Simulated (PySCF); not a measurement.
TDDFT excited states: C5H11FO

C5H11FO.
InChI=1S/C5H11FO/c1-5(3-6)4-7-2/h5H,3-4H2,1-2H3/t5-/m1/s1

Method: TDDFT B3LYP/def2-SVPD, vertical, gas phase, core orbitals frozen in the response in PySCF 2.14.0, density-fitted response routines. One conformer (not necessarily the lowest) at the GFN2-xTB geometry, without solvent, vibrations or thermal averaging. Torsions of this conformer, `[CH3:1][O:2][CH2:3][C@H:4]([CH3:5])[CH2:6][F:7]`: C1–O2–C3–C4 -179°, O2–C3–C4–C5 -177°, C3–C4–C6–F7 -173°.

Predict the UV-vis stick spectrum at this level.

```csv
state,E (eV),λ (nm),f,|μ| (D),"main configurations (H = HOMO, L = LUMO)"
S1,6.81,182.2,0.028,1.05,H→L (96%)
S2,7.44,166.7,0.0006,0.14,H→L+1 (94%)
S3,7.76,159.8,0.022,0.87,"H→L+3 (61%), H→L+4 (23%), H→L+2 (13%)"
S4,7.80,159.0,0.012,0.64,"H→L+2 (76%), H→L+4 (17%)"
S5,7.82,158.6,0.0023,0.28,"H→L+4 (55%), H→L+3 (34%)"
S6,8.28,149.8,0.021,0.82,H-1→L (94%)
S7,8.60,144.2,0.013,0.63,"H-2→L (43%), H-1→L+1 (36%)"
S8,8.65,143.3,0.015,0.68,"H-2→L (49%), H-1→L+1 (30%)"
```

Triplets (Tamm–Dancoff): T1 6.66 eV, H→L (92%); T2 7.35 eV, H→L+1 (80%); T3 7.51 eV, H→L+4 (82%), H→L+1 (8%).

The lowest singlet lies at 6.81 eV (182 nm, vacuum ultraviolet) and is weak; its leading configuration is HOMO→LUMO (96%). The lowest level is also the most intense of those listed (f = 0.028). Löwdin shares by element: HOMO oxygen 60%, carbon 19% or more, hydrogen 5% or more (atoms not listed hold the other 17%); LUMO carbon 35% or more, hydrogen 17% or more (atoms not listed hold the other 47%). The listed states span 1.85 eV, and the widest gap between neighbours is 0.63 eV (S1 to S2). Orbital energies (eV): HOMO-3 -9.27, HOMO-2 -9.03, HOMO-1 -8.74, HOMO -7.45, LUMO 0.36, LUMO+1 0.77, LUMO+2 1.18. Of the 8 states listed, 6 reach f = 0.01 and none stays under 0.0005. Singlets were solved by full linear response, triplets in the Tamm–Dancoff approximation.

The TDDFT B3LYP/def2-SVPD run behind this (18 atoms in its input) took 79 s of wall time on one thread of Arm Neoverse N1, with a peak memory of 0.94 GiB. The host was shared with other jobs, which can slow a run.
